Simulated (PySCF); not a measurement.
PySCF input for SiFClBr2, SMILES F[Si](Cl)(Br)Br, HF/def2-TZVP. Geometry optimised at B3LYP-D3(BJ)/def2-SVP.

```python
import numpy as np
from pyscf import gto, scf, dft, lo
from pyscf.data import radii
from pyscf.prop.polarizability import rks as pol

mol = gto.M(
    atom='''
    F     1.92938901    0.67695962   -0.00000001
    Si    0.33976208    0.41990625    0.00000000
    Cl   -0.58859030    2.24020571    0.00000000
    Br   -0.17307336   -0.71506887   -1.81578308
    Br   -0.17307336   -0.71506888    1.81578309
    ''',
    basis='def2-TZVP',
    charge=0,
    spin=0,
    symmetry=True,
    max_memory=1600,
    verbose=4,
)
mf = scf.RHF(mol).density_fit(auxbasis='def2-universal-jkfit')
mf.conv_tol = 1e-10
mf.max_cycle = 100
mf.kernel()
mf.analyze()

dm = mf.make_rdm1()
dma, dmb = (dm[0], dm[1]) if dm.ndim == 3 else (dm / 2, dm / 2)
S, Zs, sl = mol.intor('int1e_ovlp'), mol.atom_charges(), mol.aoslice_by_atom()[:, 2:]
def atom_sum(d, blocks=sl):
    return np.array([d[p0:p1].sum() for p0, p1 in blocks])
pop = {'Mulliken': (atom_sum(np.diag(dma @ S)), atom_sum(np.diag(dmb @ S)))}
for name, c in (('lowdin', lo.orth_ao(mol, 'lowdin', pre_orth_ao=None)), ('meta_lowdin', lo.orth_ao(mol, 'meta_lowdin'))):
    c = S @ c
    pop[name] = (atom_sum(np.diag(c.T @ dma @ c)), atom_sum(np.diag(c.T @ dmb @ c)))
orbo = mf.mo_coeff[:, mf.mo_occ > 0]
c = S @ lo.vec_lowdin(lo.iao.iao(mol, orbo), S)
ref = lo.iao.reference_mol(mol).aoslice_by_atom()[:, 2:]
pop['IAO'] = (atom_sum(np.diag(c.T @ dma @ c), ref), atom_sum(np.diag(c.T @ dmb @ c), ref))
for name, (a, b) in pop.items():
    print(name, 'charges', (Zs - a - b).round(4), 'spin', (a - b).round(4))
PS, RS = (dma + dmb) @ S, (dma - dmb) @ S
mayer = np.array([[(PS[a:b, c:d] * PS[c:d, a:b].T + RS[a:b, c:d] * RS[c:d, a:b].T).sum() for c, d in sl] for a, b in sl])
c = S @ lo.orth_ao(mol, 'lowdin', pre_orth_ao=None)
wa, wb = c.T @ dma @ c, c.T @ dmb @ c
wiberg = np.array([[2 * (wa[a:b, e:f]**2 + wb[a:b, e:f]**2).sum() for e, f in sl] for a, b in sl])
for i in range(mol.natm):
    for j in range(i):
        if max(mayer[i, j], wiberg[i, j]) > 0.1:
            print(f'bond order {mol.atom_symbol(j)}{j + 1}-{mol.atom_symbol(i)}{i + 1}: Mayer {mayer[i, j]:.3f}, Wiberg (Lowdin) {wiberg[i, j]:.3f}')
# multipoles about the centre of nuclear charge
Zn = np.array([gto.charge(mol.atom_pure_symbol(i)) for i in range(mol.natm)])
O = Zn @ mol.atom_coords() / Zn.sum()
R = mol.atom_coords() - O
with mol.with_common_orig(O):
    r, rr = mol.intor('int1e_r'), mol.intor('int1e_rr').reshape(3, 3, mol.nao, mol.nao)
dip = (Zs @ R - np.einsum('xij,ij->x', r, dma + dmb)) * 2.541746473
q2 = np.einsum('a,ax,ay->xy', Zs, R, R) - np.einsum('xyij,ij->xy', rr, dma + dmb)
quad = (1.5 * q2 - 0.5 * np.trace(q2) * np.eye(3)) * 1.3450342
print('dipole / D', dip.round(4), 'traceless quadrupole (Buckingham) / D A', quad.round(4))
# charges fitted to the electrostatic potential on shells of 1.4 to 2.0 van der Waals radii
rv = radii.VDW[Zn]
leb = dft.LebedevGrid.MakeAngularGrid(50)[:, :3]
pts = np.vstack([p for s in (1.4, 1.6, 1.8, 2.0) for i in range(mol.natm) for p in [mol.atom_coord(i) + s * rv[i] * leb]
                 for p in [p[(np.linalg.norm(p[:, None] - mol.atom_coords(), axis=2) >= s * rv - 1e-6).all(1)]]])
A = 1 / np.linalg.norm(pts[:, None] - mol.atom_coords(), axis=2)
V = A @ Zs - np.hstack([np.einsum('gij,ij->g', mol.intor('int1e_grids', grids=p), dma + dmb) for p in np.array_split(pts, 40)])
n = mol.natm
esp = np.linalg.solve(np.block([[A.T @ A, np.ones((n, 1))], [np.ones((1, n)), np.zeros((1, 1))]]), np.r_[A.T @ V, mol.charge])[:n]
print('ESP charges', esp.round(4))
p = pol.Polarizability(mf)
p.max_cycle_cphf = 60
try:
    alpha = p.polarizability()
except RuntimeError as err:
    print('polarisability failed:', err)
```

Log of the run:

```
PySCF version 2.14.0

[INPUT] verbose = 4
[INPUT] num. atoms = 5
[INPUT] num. electrons = 110
[INPUT] charge = 0
[INPUT] spin (= nelec alpha-beta = 2S) = 0
[INPUT] symmetry True subgroup None
[INPUT] Mole.unit = angstrom
[INPUT] Symbol           X                Y                Z      unit          X                Y                Z       unit  Magmom
[INPUT]  1 F      1.929389010000   0.676959620000  -0.000000010000 AA    3.646016816646   1.279268279190  -0.000000018897 Bohr   0.0
[INPUT]  2 Si     0.339762080000   0.419906250000   0.000000000000 AA    0.642057278713   0.793507810493   0.000000000000 Bohr   0.0
[INPUT]  3 Cl    -0.588590300000   2.240205710000   0.000000000000 AA   -1.112274466576   4.233375254587   0.000000000000 Bohr   0.0
[INPUT]  4 Br    -0.173073360000  -0.715068870000  -1.815783080000 AA   -0.327061249858  -1.351284324502  -3.431332722819 Bohr   0.0
[INPUT]  5 Br    -0.173073360000  -0.715068880000   1.815783090000 AA   -0.327061249858  -1.351284343399   3.431332741716 Bohr   0.0

nuclear repulsion = 831.940902320175
point group symmetry = Cs
symmetry origin: [-1.54613957e-09 -1.71793272e-09  4.46662537e-09]
symmetry axis x: [ 1.00000000e+00 -3.36310401e-09  1.24791576e-09]
symmetry axis y: [-3.36310400e-09 -1.00000000e+00 -9.18309358e-09]
symmetry axis z: [-1.24791579e-09 -9.18309351e-09  1.00000000e+00]
num. orbitals of irrep A' = 119
num. orbitals of irrep A" = 82
number of shells = 69
number of NR pGTOs = 378
number of NR cGTOs = 201
basis = def2-TZVP
ecp = {}


[settings echo left out]
init E= -5991.37988612246
HOMO (A") = -0.382192555587203  LUMO (A') = 0.00752969528843295  gap/eV = 10.60488
cycle= 1 E= -5992.89189758048  delta_E= -1.51  |g|= 0.662  |ddm|= 2.22
HOMO (A") = -0.463917489220262  LUMO (A') = 0.0195678996770953  gap/eV = 13.15631
cycle= 2 E= -5992.95556433847  delta_E= -0.0637  |g|= 0.449  |ddm|= 0.753
HOMO (A") = -0.439421808923209  LUMO (A') = 0.0848700743360973  gap/eV = 14.26671
[...]
MO #144 (A" #60), energy= 2.20924839920805 occ= 0
MO #145 (A' #85), energy= 2.2292628837013 occ= 0
MO #146 (A" #61), energy= 2.26309674547175 occ= 0
MO #147 (A' #86), energy= 2.31468290056874 occ= 0
MO #148 (A' #87), energy= 2.37705839139018 occ= 0
MO #149 (A" #62), energy= 2.3820471290561 occ= 0
MO #150 (A' #88), energy= 2.38742678622148 occ= 0
MO #151 (A' #89), energy= 2.41795422822717 occ= 0
MO #152 (A' #90), energy= 2.4845600221759 occ= 0
MO #153 (A" #63), energy= 2.49052913318726 occ= 0
MO #154 (A" #64), energy= 2.52525493384273 occ= 0
MO #155 (A' #91), energy= 2.54770956590216 occ= 0
MO #156 (A" #65), energy= 2.57786875636598 occ= 0
MO #157 (A" #66), energy= 2.62997903106481 occ= 0
MO #158 (A' #92), energy= 2.66259990619672 occ= 0
MO #159 (A" #67), energy= 2.77933552880264 occ= 0
MO #160 (A' #93), energy= 2.82975451882797 occ= 0
MO #161 (A" #68), energy= 2.8678605842965 occ= 0
MO #162 (A' #94), energy= 2.88582916318001 occ= 0
MO #163 (A' #95), energy= 2.92460890406078 occ= 0
MO #164 (A' #96), energy= 3.21904169727238 occ= 0
MO #165 (A" #69), energy= 3.7758690802411 occ= 0
MO #166 (A' #97), energy= 3.77588337684725 occ= 0
MO #167 (A' #98), energy= 4.1366344662699 occ= 0
MO #168 (A' #99), energy= 4.39281854677216 occ= 0
MO #169 (A' #100), energy= 4.42082250260577 occ= 0
MO #170 (A" #70), energy= 4.43345168929271 occ= 0
MO #171 (A" #71), energy= 4.43553642045424 occ= 0
MO #172 (A' #101), energy= 4.45477318503158 occ= 0
MO #173 (A' #102), energy= 4.48013563093656 occ= 0
MO #174 (A" #72), energy= 4.50185825569105 occ= 0
MO #175 (A" #73), energy= 4.5457810684755 occ= 0
MO #176 (A' #103), energy= 4.55398737892679 occ= 0
MO #177 (A' #104), energy= 4.63249959222342 occ= 0
MO #178 (A" #74), energy= 4.65942826611234 occ= 0
MO #179 (A" #75), energy= 6.73071789732033 occ= 0
MO #180 (A' #105), energy= 6.74103259538326 occ= 0
MO #181 (A' #106), energy= 6.77610297715579 occ= 0
MO #182 (A" #76), energy= 7.37000269217805 occ= 0
MO #183 (A' #107), energy= 7.37071727224679 occ= 0
MO #184 (A" #77), energy= 7.38495311521934 occ= 0
MO #185 (A' #108), energy= 7.38728907931563 occ= 0
MO #186 (A' #109), energy= 7.43794519806852 occ= 0
MO #187 (A" #78), energy= 7.4400911719224 occ= 0
MO #188 (A' #110), energy= 7.67259028801979 occ= 0
MO #189 (A" #79), energy= 8.02791049607726 occ= 0
MO #190 (A' #111), energy= 8.0730109925676 occ= 0
MO #191 (A" #80), energy= 8.92197920600733 occ= 0
MO #192 (A' #112), energy= 8.92586413734386 occ= 0
MO #193 (A' #113), energy= 9.17507646688179 occ= 0
MO #194 (A" #81), energy= 9.17525765941468 occ= 0
MO #195 (A' #114), energy= 9.31467893806763 occ= 0
MO #196 (A' #115), energy= 11.2792966542486 occ= 0
MO #197 (A' #116), energy= 11.4988829574967 occ= 0
MO #198 (A" #82), energy= 11.5044583464878 occ= 0
MO #199 (A' #117), energy= 12.0002191518278 occ= 0
MO #200 (A' #118), energy= 25.6847621302638 occ= 0
MO #201 (A' #119), energy= 58.7217886609092 occ= 0
 ** Mulliken pop on meta-lowdin orthogonal AOs  **
 ** Mulliken pop  **
pop of  0 F 1s            1.99999
pop of  0 F 2s            1.84671
pop of  0 F 3s            0.00235
pop of  0 F 4s            0.00063
pop of  0 F 5s            0.00007
pop of  0 F 2px           1.79171
pop of  0 F 2py           1.93546
pop of  0 F 2pz           1.93971
pop of  0 F 3px           0.00030
pop of  0 F 3py           0.00259
pop of  0 F 3pz           0.00284
pop of  0 F 4px           0.00323
pop of  0 F 4py           0.00117
pop of  0 F 4pz           0.00112
pop of  0 F 3dxy          0.00254
pop of  0 F 3dyz          0.00009
pop of  0 F 3dz^2         0.00145
pop of  0 F 3dxz          0.00231
pop of  0 F 3dx2-y2       0.00411
pop of  0 F 4dxy          0.00041
pop of  0 F 4dyz          0.00002
pop of  0 F 4dz^2         0.00024
pop of  0 F 4dxz          0.00037
pop of  0 F 4dx2-y2       0.00068
pop of  0 F 4f-3          0.00008
pop of  0 F 4f-2          0.00001
pop of  0 F 4f-1          0.00001
pop of  0 F 4f+0          0.00003
pop of  0 F 4f+1          0.00007
pop of  0 F 4f+2          0.00004
pop of  0 F 4f+3          0.00011
pop of  1 Si 1s           2.00000
pop of  1 Si 2s           1.99984
pop of  1 Si 3s           0.83786
pop of  1 Si 4s           0.01171
pop of  1 Si 5s           0.00014
pop of  1 Si 2px          1.99999
pop of  1 Si 2py          2.00000
pop of  1 Si 2pz          2.00000
pop of  1 Si 3px          0.47672
pop of  1 Si 3py          0.59867
pop of  1 Si 3pz          0.61386
pop of  1 Si 4px          0.01182
pop of  1 Si 4py          0.01612
pop of  1 Si 4pz          0.01631
pop of  1 Si 5px          0.00275
pop of  1 Si 5py          0.00068
pop of  1 Si 5pz          0.00036
pop of  1 Si 6px          0.00005
pop of  1 Si 6py          0.00001
pop of  1 Si 6pz          0.00002
pop of  1 Si 3dxy         0.01774
pop of  1 Si 3dyz         0.01974
pop of  1 Si 3dz^2        0.01730
pop of  1 Si 3dxz         0.01699
pop of  1 Si 3dx2-y2      0.01513
pop of  1 Si 4dxy         0.00366
pop of  1 Si 4dyz         0.00342
pop of  1 Si 4dz^2        0.00372
pop of  1 Si 4dxz         0.00218
pop of  1 Si 4dx2-y2      0.00449
pop of  1 Si 4f-3         0.00241
pop of  1 Si 4f-2         0.00104
pop of  1 Si 4f-1         0.00276
pop of  1 Si 4f+0         0.00220
pop of  1 Si 4f+1         0.00082
pop of  1 Si 4f+2         0.00180
pop of  1 Si 4f+3         0.00173
pop of  2 Cl 1s           2.00000
pop of  2 Cl 2s           1.99995
pop of  2 Cl 3s           1.84894
pop of  2 Cl 4s           0.00154
pop of  2 Cl 5s           0.00012
pop of  2 Cl 2px          1.99999
pop of  2 Cl 2py          1.99999
pop of  2 Cl 2pz          2.00000
pop of  2 Cl 3px          1.84802
pop of  2 Cl 3py          1.61164
pop of  2 Cl 3pz          1.93062
pop of  2 Cl 4px          0.00143
pop of  2 Cl 4py          0.00223
pop of  2 Cl 4pz          0.00189
pop of  2 Cl 5px          0.00045
pop of  2 Cl 5py          0.00094
pop of  2 Cl 5pz          0.00027
pop of  2 Cl 6px          0.00024
pop of  2 Cl 6py          0.00041
pop of  2 Cl 6pz          0.00018
pop of  2 Cl 3dxy         0.01086
pop of  2 Cl 3dyz         0.00335
pop of  2 Cl 3dz^2        0.00478
pop of  2 Cl 3dxz         0.00102
pop of  2 Cl 3dx2-y2      0.00766
pop of  2 Cl 4dxy         0.00049
pop of  2 Cl 4dyz         0.00046
pop of  2 Cl 4dz^2        0.00017
pop of  2 Cl 4dxz         0.00018
pop of  2 Cl 4dx2-y2      0.00055
pop of  2 Cl 4f-3         0.00044
pop of  2 Cl 4f-2         0.00019
pop of  2 Cl 4f-1         0.00043
pop of  2 Cl 4f+0         0.00017
pop of  2 Cl 4f+1         0.00013
pop of  2 Cl 4f+2         0.00012
pop of  2 Cl 4f+3         0.00087
pop of  3 Br 1s           1.99997
pop of  3 Br 2s           1.99949
pop of  3 Br 3s           1.99852
pop of  3 Br 4s           1.89329
pop of  3 Br 5s           0.00215
pop of  3 Br 6s           0.00196
pop of  3 Br 2px          1.99999
pop of  3 Br 2py          1.99999
pop of  3 Br 2pz          1.99999
pop of  3 Br 3px          1.99992
pop of  3 Br 3py          1.99990
pop of  3 Br 3pz          1.99988
pop of  3 Br 4px          1.90365
pop of  3 Br 4py          1.80356
pop of  3 Br 4pz          1.59666
pop of  3 Br 5px          0.00121
pop of  3 Br 5py          0.00211
pop of  3 Br 5pz          0.00269
pop of  3 Br 6px          0.00065
pop of  3 Br 6py          0.00086
pop of  3 Br 6pz          0.00124
pop of  3 Br 3dxy         1.99997
pop of  3 Br 3dyz         1.99997
pop of  3 Br 3dz^2        1.99997
pop of  3 Br 3dxz         1.99997
pop of  3 Br 3dx2-y2      1.99997
pop of  3 Br 4dxy         0.00175
pop of  3 Br 4dyz         0.01010
pop of  3 Br 4dz^2        0.00696
pop of  3 Br 4dxz         0.00416
pop of  3 Br 4dx2-y2      0.00159
pop of  3 Br 5dxy         0.00027
pop of  3 Br 5dyz         0.00037
pop of  3 Br 5dz^2        0.00061
pop of  3 Br 5dxz         0.00048
pop of  3 Br 5dx2-y2      0.00029
pop of  3 Br 6dxy         0.00002
pop of  3 Br 6dyz         0.00009
pop of  3 Br 6dz^2        0.00006
pop of  3 Br 6dxz         0.00004
pop of  3 Br 6dx2-y2      0.00002
pop of  3 Br 4f-3         0.00006
pop of  3 Br 4f-2         0.00048
pop of  3 Br 4f-1         0.00113
pop of  3 Br 4f+0         0.00047
pop of  3 Br 4f+1         0.00041
pop of  3 Br 4f+2         0.00045
pop of  3 Br 4f+3         0.00009
pop of  4 Br 1s           1.99997
pop of  4 Br 2s           1.99949
pop of  4 Br 3s           1.99852
pop of  4 Br 4s           1.89329
pop of  4 Br 5s           0.00215
pop of  4 Br 6s           0.00196
pop of  4 Br 2px          1.99999
pop of  4 Br 2py          1.99999
pop of  4 Br 2pz          1.99999
pop of  4 Br 3px          1.99992
pop of  4 Br 3py          1.99990
pop of  4 Br 3pz          1.99988
pop of  4 Br 4px          1.90365
pop of  4 Br 4py          1.80356
pop of  4 Br 4pz          1.59666
pop of  4 Br 5px          0.00121
pop of  4 Br 5py          0.00211
pop of  4 Br 5pz          0.00269
pop of  4 Br 6px          0.00065
pop of  4 Br 6py          0.00086
pop of  4 Br 6pz          0.00124
pop of  4 Br 3dxy         1.99997
pop of  4 Br 3dyz         1.99997
pop of  4 Br 3dz^2        1.99997
pop of  4 Br 3dxz         1.99997
pop of  4 Br 3dx2-y2      1.99997
pop of  4 Br 4dxy         0.00175
pop of  4 Br 4dyz         0.01010
pop of  4 Br 4dz^2        0.00696
pop of  4 Br 4dxz         0.00416
pop of  4 Br 4dx2-y2      0.00159
pop of  4 Br 5dxy         0.00027
pop of  4 Br 5dyz         0.00037
pop of  4 Br 5dz^2        0.00061
pop of  4 Br 5dxz         0.00048
pop of  4 Br 5dx2-y2      0.00029
pop of  4 Br 6dxy         0.00002
pop of  4 Br 6dyz         0.00009
pop of  4 Br 6dz^2        0.00006
pop of  4 Br 6dxz         0.00004
pop of  4 Br 6dx2-y2      0.00002
pop of  4 Br 4f-3         0.00006
pop of  4 Br 4f-2         0.00048
pop of  4 Br 4f-1         0.00113
pop of  4 Br 4f+0         0.00047
pop of  4 Br 4f+1         0.00041
pop of  4 Br 4f+2         0.00045
pop of  4 Br 4f+3         0.00009
 [note: PySCF takes these on meta-Lowdin orbitals]
 ** Mulliken atomic charges  **
charge of    0F =     -0.54046
charge of    1Si =      1.29594
charge of    2Cl =     -0.28072
charge of    3Br =     -0.23738
charge of    4Br =     -0.23738
Dipole moment(X, Y, Z, Debye): -0.75314, -0.26614,  0.00000
Mulliken charges [-0.3694  1.0043 -0.2311 -0.2019 -0.2019] spin [0. 0. 0. 0. 0.]
lowdin charges [-0.0365 -0.6911  0.2608  0.2334  0.2334] spin [0. 0. 0. 0. 0.]
meta_lowdin charges [-0.5405  1.2959 -0.2807 -0.2374 -0.2374] spin [0. 0. 0. 0. 0.]
IAO charges [-0.574   1.359  -0.3093 -0.2378 -0.2378] spin [0. 0. 0. 0. 0.]
bond order F1-Si2: Mayer 1.027, Wiberg (Lowdin) 1.644
bond order Si2-Cl3: Mayer 1.164, Wiberg (Lowdin) 1.836
bond order Si2-Br4: Mayer 1.171, Wiberg (Lowdin) 1.783
bond order Si2-Br5: Mayer 1.171, Wiberg (Lowdin) 1.783
dipole / D [-0.7531 -0.2661  0.    ] traceless quadrupole (Buckingham) / D A [[-3.5834 -0.8566  0.    ]
 [-0.8566  0.9799  0.    ]
 [ 0.      0.      2.6035]]
ESP charges [-0.0812  0.0065  0.0173  0.0287  0.0287]
Isotropic polarizability 66.3987157758
Polarizability anisotropy 20.7724070476
```

The calculation finished and met its thresholds.
